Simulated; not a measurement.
`CSBCl` and `C[S][GaH][Cl]` differ in one element.

PBE0-D4/def2-TZVP geometries, multiplicity 1. Each molecule was computed in one conformer, which needn't be the lowest.

Scalar relativity is left out up to krypton.

| property | `CSBCl` |
| --- | --- |
| LUMO energy (B3LYP/def2-TZVPP) / eV | -1.25 |
| HOMO–LUMO gap (B3LYP/def2-TZVPP) / eV | 6.22 |
| HOMO–LUMO gap (PBE/def2-TZVPP) / eV | 4.58 |
| LUMO energy (ωB97M-V/def2-TZVPP) / eV | 0.92 |
| HOMO energy (ωB97M-V/def2-TZVPP) / eV | -9.85 |
| HOMO–LUMO gap (ωB97M-V/def2-TZVPP) / eV | 10.77 |

(1) What does the change do to each property? (Estimate.)

## Answers

(1) The program gave:
```
                               property  `C[S][GaH][Cl]`  shift
    LUMO energy (B3LYP/def2-TZVPP) / eV            -1.53  -0.28
  HOMO–LUMO gap (B3LYP/def2-TZVPP) / eV             5.64  -0.58
    HOMO–LUMO gap (PBE/def2-TZVPP) / eV             4.20  -0.38
  LUMO energy (ωB97M-V/def2-TZVPP) / eV             0.42  -0.50
  HOMO energy (ωB97M-V/def2-TZVPP) / eV            -9.56   0.29
HOMO–LUMO gap (ωB97M-V/def2-TZVPP) / eV             9.98  -0.79
```

With PBE0 the HOMO rises by 0.31 eV and the LUMO falls by 0.22 eV, so the gap narrows by about 0.53 eV. PBE moves the HOMO by 0.31 eV and ωB97M-V by 0.29 eV.

B3LYP here is the variant with VWN-RPA as its local correlation; programs differ in this.

Positive LUMOs are unbound, so they and the gaps depend on the basis.

Wall times of runs on species here (8 atoms): PBE0-D4/def2-TZVPP single point (2 runs), 3.2 to 3.7 s each; B97M-V/def2-TZVPP single point (2 runs), 9.5 to 11 s each; wB97M-V/def2-TZVPP single point (2 runs), 13 to 18 s each; PBE0-D4/def2-TZVP relaxation (2 runs), 28 to 47 s each; PBE0-D4/def2-TZVP vibrational analysis (2 runs), 2 to 2.1 min each. They ran on 2 to 4 threads (processor not recorded). The program was a development build.
